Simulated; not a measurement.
Stretching the I1–H2 bond in HI (multiplicity 1 held). Energies count from the point at 1.615 Å.


R- and RO- levels are restricted; in cc, def2 and unpolarised 6-31G sets they are followed outwards from rest. Unrestricted levels (U-) break spin symmetry where that is lower. Active spaces are followed from rest. Curves can end on different states.

Cores are frozen in the correlated methods. Filled d and f shells under p-block atoms count as core.

The values were computed with an electronic-structure code.  In def2 rows elements past Kr take small-core potentials, without spin–orbit coupling.

| level | energy at R = 6.462 Å (kcal/mol) |
|---|---|
| R-HF/def2-TZVPP | 179.95 |
| U-PBE/def2-TZVPP | 79.31 |
| R-r2SCAN/def2-TZVPP | 121.54 |
| R-B3LYP/def2-TZVPP | (withheld) |
| R-CCSD/def2-TZVPP | 88.98 |
| R-CCSDT/def2-TZVPP | 78.20 |
| R-CCSDT(Q)/def2-TZVPP | 77.26 |
| SC-NEVPT2 on CASSCF(8,5)/def2-TZVPP | 76.17 |
| FIC-MRCISD+Q on CASSCF(8,5)/def2-TZVPP | 77.42 |

At this distance CCSD on a closed-shell reference ends too high (88.98 kcal/mol, against 77.42 from FIC-MRCISD+Q), which is a failure of the method and not the bond's true energy.

### Question
Some entries are withheld; supply them.

### Answer

- R-B3LYP/def2-TZVPP, energy at R = 6.462 Å (kcal/mol): 124.88

Doubts at one or more of the structures used: a restricted determinant that unrestricted orbitals would lower (R-HF/def2-TZVPP, R-r2SCAN/def2-TZVPP, R-B3LYP/def2-TZVPP, R-CCSD/def2-TZVPP, R-CCSDT/def2-TZVPP, R-CCSDT(Q)/def2-TZVPP); a spin-contaminated determinant (U-PBE/def2-TZVPP); other coupled-cluster roots lie near (R-CCSD/def2-TZVPP, R-CCSDT/def2-TZVPP, R-CCSDT(Q)/def2-TZVPP); T1 above 0.05 (R-CCSDT/def2-TZVPP, R-CCSDT(Q)/def2-TZVPP).
